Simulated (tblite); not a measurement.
Compound: C5H9O2Si (doublet state).
Cartesian coordinates in Å at the GFN2-xTB level; atoms count from 1:
```
atom  x, y, z in Å
C1    -0.7611    1.4695   -1.5241
C2    -0.7103    0.1804   -1.2372
C3    -0.2358   -0.3926    0.0760
C4    -1.2060   -1.4561    0.6002
C5     1.1397   -0.9347   -0.1927
O6     2.1193   -0.2024    0.3713
Si7    1.4841    0.9586    1.3738
O8    -0.0763    0.6109    1.0581
H9    -1.0583    1.8205   -2.4976
H10   -0.5210    2.2175   -0.7882
H11   -0.9586   -0.5714   -1.9732
H12   -1.3036   -2.2592   -0.1245
H13   -0.8267   -1.8600    1.5352
H14   -2.1791   -1.0045    0.7763
H15    1.3981   -1.4771   -1.0839
H16    1.8932    2.2560    0.8612
H17    1.7956    0.6567    2.7596
```

Method: GFN2-xTB as coded in tblite; computed harmonic values from a numerical Hessian at the method's own geometry, unscaled. Errors from tens to a few hundred cm⁻¹ against measured bands are possible. Modes of hydrogen on silicon can be 10 to 20 % off. One conformer, not necessarily the lowest. Open shells enter through the occupations alone, without spin polarisation, and single modes of such species can be off by tens of per cent.

Harmonic wavenumbers (cm⁻¹): 67.3, 96.4, 172.2, 182.0, 248.2, 273.0, 302.1, 374.7, 453.6, 467.7, 490.0, 545.0, 600.5, 611.0, 653.7, 668.6, 756.9, 805.5, 827.7, 875.1, 884.1, 922.1, 983.5, 1002.2, 1014.3, 1108.8, 1128.9, 1167.2, 1202.8, 1271.1, 1280.4, 1382.4, 1396.0, 1470.8, 1482.7, 1682.6, 2330.4, 2370.0, 3039.8, 3042.7, 3047.2, 3066.4, 3104.8, 3107.2, 3134.0.

A = 2570, B = 1608, C = 1395 MHz; mass 129.037 u (most abundant isotopes); point group C1, symmetry number 1; spin multiplicity 2.

**Question.** What is the zero-point energy?

**Answer.** Half the sum of the wavenumbers: 27547 cm⁻¹ = 78.76 kcal/mol.

**Question.** Give the ideal-gas entropy at 298.15 K and 1 bar in the rigid-rotor, harmonic-oscillator model (classical rotation).

**Answer.** Translation 40.50, rotation 28.41, vibration 24.30, spin (R ln 2) 1.38: S = 94.6 cal/(mol K).

**Question.** And Cp and H(298.15 K) − H(0)?

**Answer.** Cp = 37.58 cal/(mol K), of which vibrations give 29.63 (their classical limit is 45 R = 89.4); H(298.15 K) − H(0) = 6.51 kcal/mol without the zero-point energy, 4.14 from vibrations.

**Question.** How do the functions run with temperature in this model?

**Answer.** 
```json
{"T (K)": "50", "S (cal/(mol K))": "57.7", "Cp (cal/(mol K))": "11.3", "H − H(0) (kcal/mol)": "0.46", "G − H(0) (kcal/mol)": "-2.43", "ln q(vib)": "0.23"}
{"T (K)": "100", "S (cal/(mol K))": "67.1", "Cp (cal/(mol K))": "16.5", "H − H(0) (kcal/mol)": "1.15", "G − H(0) (kcal/mol)": "-5.56", "ln q(vib)": "1.00"}
{"T (K)": "373.15", "S (cal/(mol K))": "103.8", "Cp (cal/(mol K))": "44.7", "H − H(0) (kcal/mol)": "9.60", "G − H(0) (kcal/mol)": "-29.14", "ln q(vib)": "7.03"}
{"T (K)": "500", "S (cal/(mol K))": "118.3", "Cp (cal/(mol K))": "54.5", "H − H(0) (kcal/mol)": "15.92", "G − H(0) (kcal/mol)": "-43.25", "ln q(vib)": "10.08"}
{"T (K)": "750", "S (cal/(mol K))": "143.1", "Cp (cal/(mol K))": "67.4", "H − H(0) (kcal/mol)": "31.30", "G − H(0) (kcal/mol)": "-76.02", "ln q(vib)": "15.95"}
{"T (K)": "1000", "S (cal/(mol K))": "163.7", "Cp (cal/(mol K))": "75.6", "H − H(0) (kcal/mol)": "49.24", "G − H(0) (kcal/mol)": "-114.45", "ln q(vib)": "21.38"}
```

q(vib) and H(0) count from the zero-point level.

**Question.** Which modes carry the vibrational entropy at 298.15 K?

**Answer.** 67.3 cm⁻¹: 4.23; 96.4 cm⁻¹: 3.53; 172.2 cm⁻¹: 2.41; 182.0 cm⁻¹: 2.31; 248.2 cm⁻¹: 1.74; 273.0 cm⁻¹: 1.58 cal/(mol K); the other 39 give 8.50 together.

**Question.** Blend soft modes into free rotors: weight 1/[1 + (100 cm⁻¹/ν̃)⁴] for the oscillator and the rest for a rotor with moment μB/(μ + B), μ = h/(8π²ν), B = 10⁻⁴⁴ kg m². What vibrational entropy results?

**Answer.** 23.15 cal/(mol K) in place of 24.30, which changes −T·S at 298.15 K by +0.34 kcal/mol.

**Question.** What must be added to the electronic energy to get the Gibbs energy at 298.15 K and 1 bar?

**Answer.** ZPE + [H(298.15 K) − H(0)] − T·S = 78.76 + 6.51 − 28.20 = 57.07 kcal/mol.

Hindered rotation and anharmonicity are outside this model. Other conformers, if any are populated, would add a mixing term that is left out. The structure is chiral; the term R ln 2 for an equal mix with its mirror image is left out.

Cost: the GFN2-xTB harmonic vibrations run behind this (17 atoms in its input) needed 0.48 s (wall time) on one thread of Arm Neoverse V2. The host was shared with other jobs.
